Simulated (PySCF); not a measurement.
Geometry:
```json
{"atom": "In1", "x (Å)": "0.002", "y (Å)": "0.011", "z (Å)": "-1.320"}
{"atom": "N2", "x (Å)": "-0.010", "y (Å)": "-0.009", "z (Å)": "1.126"}
{"atom": "C3", "x (Å)": "0.738", "y (Å)": "-1.180", "z (Å)": "1.565"}
{"atom": "C4", "x (Å)": "0.624", "y (Å)": "1.220", "z (Å)": "1.587"}
{"atom": "C5", "x (Å)": "-1.396", "y (Å)": "-0.079", "z (Å)": "1.567"}
{"atom": "H6", "x (Å)": "0.772", "y (Å)": "-1.249", "z (Å)": "2.670"}
{"atom": "H7", "x (Å)": "1.767", "y (Å)": "-1.129", "z (Å)": "1.184"}
{"atom": "H8", "x (Å)": "0.269", "y (Å)": "-2.090", "z (Å)": "1.169"}
{"atom": "H9", "x (Å)": "1.651", "y (Å)": "1.274", "z (Å)": "1.201"}
{"atom": "H10", "x (Å)": "0.067", "y (Å)": "2.088", "z (Å)": "1.209"}
{"atom": "H11", "x (Å)": "0.657", "y (Å)": "1.270", "z (Å)": "2.693"}
{"atom": "H12", "x (Å)": "-1.951", "y (Å)": "0.792", "z (Å)": "1.190"}
{"atom": "H13", "x (Å)": "-1.867", "y (Å)": "-0.988", "z (Å)": "1.165"}
{"atom": "H14", "x (Å)": "-1.471", "y (Å)": "-0.097", "z (Å)": "2.672"}
{"atom": "C15", "x (Å)": "2.175", "y (Å)": "0.010", "z (Å)": "-1.572"}
{"atom": "H16", "x (Å)": "2.420", "y (Å)": "0.113", "z (Å)": "-2.641"}
{"atom": "H17", "x (Å)": "2.634", "y (Å)": "-0.928", "z (Å)": "-1.221"}
{"atom": "H18", "x (Å)": "2.655", "y (Å)": "0.852", "z (Å)": "-1.048"}
{"atom": "C19", "x (Å)": "-1.080", "y (Å)": "1.892", "z (Å)": "-1.594"}
{"atom": "H20", "x (Å)": "-1.281", "y (Å)": "2.049", "z (Å)": "-2.666"}
{"atom": "H21", "x (Å)": "-0.499", "y (Å)": "2.758", "z (Å)": "-1.241"}
{"atom": "H22", "x (Å)": "-2.054", "y (Å)": "1.891", "z (Å)": "-1.079"}
{"atom": "C23", "x (Å)": "-1.093", "y (Å)": "-1.861", "z (Å)": "-1.607"}
{"atom": "H24", "x (Å)": "-2.131", "y (Å)": "-1.794", "z (Å)": "-1.248"}
{"atom": "H25", "x (Å)": "-0.604", "y (Å)": "-2.714", "z (Å)": "-1.110"}
{"atom": "H26", "x (Å)": "-1.135", "y (Å)": "-2.095", "z (Å)": "-2.683"}
```

Calculated, not measured (PySCF): structure optimised with PBE0-D3(BJ)/def2-SVP, shieldings: GIAO KT2/pcSseg-1 (def2-TZVP on In). Equivalent nuclei averaged, scalar relativity only through the core potential, no solvent model, a single conformation.

Referencing at the same level of theory: 13C (σref 183.22), 1H (σref 31.18) against TMS; 15N (σref 264.30) against NH3.

```csv
atoms,nucleus,count,δ (ppm)
C15/C19/C23,13C,3,?
C3/C4/C5,13C,3,48.2
H16/H17/H18/H20/H21/H22/H24/H25/H26,1H,9,-0.35
N2,15N,1,?
H6/H7/H8/H9/H10/H11/H12/H13/H14,1H,9,2.23
```

Problem. Estimate the values marked ?.

Solution. 
- C15/C19/C23: -10.9 ppm, carbon bonded to In, 3 H
- N2: 49.4 ppm, nitrogen bonded to 3 C, In

In is described by an effective core potential, so it has no shielding of its own here; spin–orbit effects on the atoms bonded to it, which can be large, are absent, and the values of these neighbours are rough. Shifts are as computed, not scaled to solution data. Of 1211 compounds with measured shifts, 218 miss one by over three times the rms of a fit or turn the order of signals round; such compounds aren't used in these exercises. Experimental scales use liquid or dissolved standards, which lie at an offset from isolated NH3 (liquid NH3: subtract about 20 ppm).

The KT2/pcSseg-1 In:def2-TZVP NMR shielding run behind this (26 atoms in its input) needed 2.3 min on one thread of Intel Xeon Platinum 8259CL, with a peak memory of 1.3 GiB. The host was shared, so the time is rough.
